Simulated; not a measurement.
Series: M@Si12 hexagonal prisms. All species are isolated molecules in the gas phase. Each species was relaxed from one start; no search for lower structures was made at this level. Multiplicities of some members were assumed. In the def2 sets, heavy atoms carry core potentials.

Computed with PBE-D3(BJ)/def2-TZVP // r2SCAN-D4/def2-SVP.

| species | coordination number | charge on the central atom (Mulliken) (e) |
|---|---|---|
| M = W | 12 | 0.88 |
| M = Ru (Ru@Si12) | 12 | -0.17 |
| M = Os | 12 | 1.14 |
| M = V (V@Si12) | 12 | 0.42 |
| M = Nb (Nb@Si12) | 12 | 0.05 |
| M = Ta | 12 | (withheld) |

Mulliken charges depend strongly on the basis set and are not a measure of real charge transfer: Löwdin analysis of the same calculations gives a negative metal charge in all six species.

Fill in the missing entry.


- M = Ta, charge on the central atom (Mulliken) (e): 0.85
